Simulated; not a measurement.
Reactions of `[SiH3]BOCS`.

Program: an electronic-structure code. Geometries: PBE0-D4/def2-TZVP. ΔE: electronic, gas phase. CCSD(T)/CBS adds triple-zeta CCSD(T) − MP2 to the extrapolated MP2 energy (def2 sets, frozen cores). DFT in def2-TZVPP. For Ge, Se outer-core shells are correlated without core-valence functions, which leaves a few kJ/mol of doubt a bond. Scalar relativity is left out up to krypton. Each species was taken in one conformer, which may not be the lowest.

```tsv
reaction	PBE-D4 (kJ/mol)	CCSD(T)/CBS(def2) (kJ/mol)
`[SiH3]BOCS` + `[CH3][Al]([F])[BH]O` → `FBOCS` + `[CH3][Al]([SiH3])[BH]O`	13	26
`[SiH3]BOCS` + `CO[Si](N)(F)Cl` → `CO[Si](N)([SiH3])Cl` + `FBOCS`	-23	-8
`[SiH3]BOCS` + `OCC=S` → `OCB[SiH3]` + `S=COCS`	144	155
`[SiH3]BOCS` + `[Cl][GeH2][Cl]` → `SCOBCl` + `[SiH3][GeH2][Cl]`	-61	-60
`[SiH3]BOCS` + `C=C(O)[SiH3]` → `C=C(O)B[SiH3]` + `[SiH3]OCS`	25	20
`[SiH3]BOCS` + `N=CC=O` → `N=CB[SiH3]` + `O=COCS`	97	106
`[SiH3]BOCS` + `C[SeH]` → `C[Se]B[SiH3]` + `OCS`	33	36
```

Largest T1 diagnostic: 0.016, for `S=COCS`.

Wall-clock times of runs on species here: PBE0-D4/def2-TZVP vibrational analysis (16 runs), 29 s to 5.4 min each. They ran on 2 to 4 threads of various AMD EPYC, Arm Neoverse and Intel Xeon processors (where recorded). Some shared hosts; development build.
